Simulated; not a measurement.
Reactions of `C[O][Mo](=[NH])(=[NH])[NH2]`.

Isolated molecules relaxed with PBE0-D4/def2-TZVP; ΔE leaves out vibrations. CCSD(T)/CBS adds triple-zeta CCSD(T) − MP2 to the extrapolated MP2 energy (def2 sets, frozen cores). This one scheme is used for every species. Functionals use def2-TZVPP. Triplets are unrestricted, without spin–orbit coupling. Elements past krypton have def2 core potentials. For Ge, In, Mo outer-core shells are correlated without core-valence functions, which leaves a few kJ/mol of doubt a bond. Scalar relativity is left out up to krypton. Each species was taken in one conformer, which may not be the lowest.

```json
{"reaction": "`C[O][Mo](=[NH])(=[NH])[NH2]` → `[CH2]` (triplet) + `[NH]=[Mo](=[NH])([NH2])[OH]`", "B2PLYP (kcal/mol)": "91.1", "MP2/CBS(def2) (kcal/mol)": "94.6", "r2SCAN-D4 (kcal/mol)": "87.6"}
{"reaction": "`C[O][Mo](=[NH])(=[NH])[NH2]` + `NCS` → `[NH]=[Mo](=[NH])([NH2])[NH2]` + `COCS`", "B2PLYP (kcal/mol)": "5.7", "MP2/CBS(def2) (kcal/mol)": "5.5", "r2SCAN-D4 (kcal/mol)": "5.3"}
{"reaction": "`C[O][Mo](=[NH])(=[NH])[NH2]` + H₂O → `[NH]=[Mo](=[NH])([NH2])[OH]` + CH₃OH", "B2PLYP (kcal/mol)": "1.7", "MP2/CBS(def2) (kcal/mol)": "3.4", "r2SCAN-D4 (kcal/mol)": "1.9"}
{"reaction": "`C[O][Mo](=[NH])(=[NH])[NH2]` + `[F][Ge][SH]` → `C[S][Ge][F]` + `[NH]=[Mo](=[NH])([NH2])[OH]`", "B2PLYP (kcal/mol)": "-8.3", "MP2/CBS(def2) (kcal/mol)": "-10.2", "r2SCAN-D4 (kcal/mol)": "-9.0"}
{"reaction": "`C[O][Mo](=[NH])(=[NH])[NH2]` + H–F → `[NH]=[Mo](=[NH])([NH2])[F]` + CH₃OH", "B2PLYP (kcal/mol)": "-7.9", "MP2/CBS(def2) (kcal/mol)": "-4.4", "r2SCAN-D4 (kcal/mol)": "-8.4"}
{"reaction": "`C[O][Mo](=[NH])(=[NH])[NH2]` + `CC[BH][AlH2]` → `CCC[BH][AlH2]` + `[NH]=[Mo](=[NH])([NH2])[OH]`", "B2PLYP (kcal/mol)": "-10.5", "MP2/CBS(def2) (kcal/mol)": "-13.2", "r2SCAN-D4 (kcal/mol)": "-11.3"}
{"reaction": "`C[O][Mo](=[NH])(=[NH])[NH2]` + HCl → `[NH]=[Mo](=[NH])([NH2])[Cl]` + CH₃OH", "B2PLYP (kcal/mol)": "-11.7", "MP2/CBS(def2) (kcal/mol)": "-15.4", "r2SCAN-D4 (kcal/mol)": "-10.2"}
{"reaction": "`C[O][Mo](=[NH])(=[NH])[NH2]` + `C[SiH](N)O` → `[NH]=[Mo](=[NH])([NH2])[OH]` + `CO[SiH](C)N`", "B2PLYP (kcal/mol)": "2.0", "MP2/CBS(def2) (kcal/mol)": "2.2", "r2SCAN-D4 (kcal/mol)": "1.9"}
{"reaction": "`C[O][Mo](=[NH])(=[NH])[NH2]` + NH₃ → `[NH]=[Mo](=[NH])([NH2])[NH2]` + CH₃OH", "B2PLYP (kcal/mol)": "10.0", "MP2/CBS(def2) (kcal/mol)": "9.5", "r2SCAN-D4 (kcal/mol)": "10.9"}
{"reaction": "`C[O][Mo](=[NH])(=[NH])[NH2]` + `[NH2][In]([NH2])[Cl]` → `[NH]=[Mo](=[NH])([NH2])[Cl]` + `C[O][In]([NH2])[NH2]`", "B2PLYP (kcal/mol)": "13.0", "MP2/CBS(def2) (kcal/mol)": "8.8", "r2SCAN-D4 (kcal/mol)": "14.6"}
```

Problem. Give the CCSD(T)/CBS values in the same order. (An estimate is asked.)

Solution. The calculation gave: 92.2, 5.2, 2.6, -9.2, -5.9, -12.5, -11.9, 1.7, 9.2, 12.0 kcal/mol.

Largest T1 diagnostic: 0.022, for `[NH]=[Mo](=[NH])([NH2])[OH]`.

Wall times of runs on species here (2 to 15 atoms): PBE0-D4/def2-TZVPP single point (21 runs), 0.15 to 4.1 s each on 2 to 4 threads, plus one NVIDIA H100 GPU for 2 of the runs; r2SCAN-D4/def2-TZVPP single point (21 runs), 0.45 to 7.5 s each on 2 to 4 threads, plus one NVIDIA H100 GPU for 2 of the runs; PBE0-D4/def2-TZVP relaxation (21 runs), 0.65 s to 2.5 min each on 2 to 4 threads, plus one NVIDIA H100 GPU for 2 of the runs; CCSD(T)/def2-TZVPP single point (21 runs), 0.25 s to 14 min each on 2 to 4 threads, plus one NVIDIA H100 GPU for 3 of the runs; PBE0-D4/def2-TZVP vibrational analysis (18 runs), 0.8 s to 3.8 min each on 2 to 4 threads. They ran on various AMD EPYC, Arm Neoverse and Intel Xeon processors (where recorded). Some hosts and some GPUs were shared, so the times are rough. The program was a development build.
